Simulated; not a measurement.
Cost and result up the ladder for AlCl2(OMe) (CH₃AlCl₂O) (8 atoms). Charge 0, multiplicity 1. Geometry: r2SCAN-D4/def2-SVP.

```xyz
8

Al    0.8628   -1.0993   -0.6410
Cl    0.5492   -2.6689    0.7048
Cl    2.0939   -1.3705   -2.2981
O     0.1349    0.3945   -0.4148
C    -0.7286    1.0417    0.4787
H    -1.6254    1.4016   -0.0546
H    -0.2274    1.9192    0.9231
H    -1.0594    0.3817    1.3019
```

The program on 4 threads of Arm Neoverse V2 on a shared host. Times are rough, and most runs start from the orbitals of an earlier one. PBE0-D4/def2-TZVP serves as the yardstick here, not as an exact answer. Differences are given only for rows in sets of like size (and for xTB, whose basis is part of the method), since another set adds its own error. Binding counts from free atoms at the same level (Al doublet, Cl doublet, O triplet, C triplet, H doublet; other spins of the atoms weren't run), without zero-point energy or a counterpoise term.

LC-ωPBE has ω = 0.4 bohr⁻¹. B3LYP takes the VWN-RPA correlation. HSE06 is defined as in plane-wave codes, on full-range PBE exchange. Correlated methods freeze 17 core orbitals.

Correlated methods converge slowly with the basis.

```csv
level,functions,wall time,binding energy per atom (eV),difference from PBE0-D4/def2-TZVP (eV)
PBE-D4/def2-SVP,97,0.75 s,3.91,–
LDA (SPW92)/def2-TZVP,191,0.9 s,4.36,0.53
PBE0-D4/def2-SVP,97,1 s,3.84,–
PBE-D4/def2-TZVP,191,1.4 s,3.89,0.06
MP2/def2-TZVP,191,1.6 s,3.83,0.00
LC-ωPBE/def2-TZVP,191,1.8 s,3.82,-0.01
B3LYP-D4/def2-TZVP,191,2.1 s,3.81,-0.02
PBE0-D4/def2-TZVP,191,2.2 s,3.83,0.00
BHLYP-D4/def2-TZVP,191,2.2 s,3.71,-0.12
HSE06-D4/def2-TZVP,191,2.3 s,3.83,0.00
r2SCAN-D4/def2-TZVP (with forces),191,3.3 s,3.87,0.04
r2SCAN-D4/def2-TZVPD,239,4.4 s,3.87,0.04
B97M-V/def2-TZVP,191,6 s,3.87,0.04
CCSD(T)/def2-TZVPP,230,3.4 min,3.75,-0.08
```
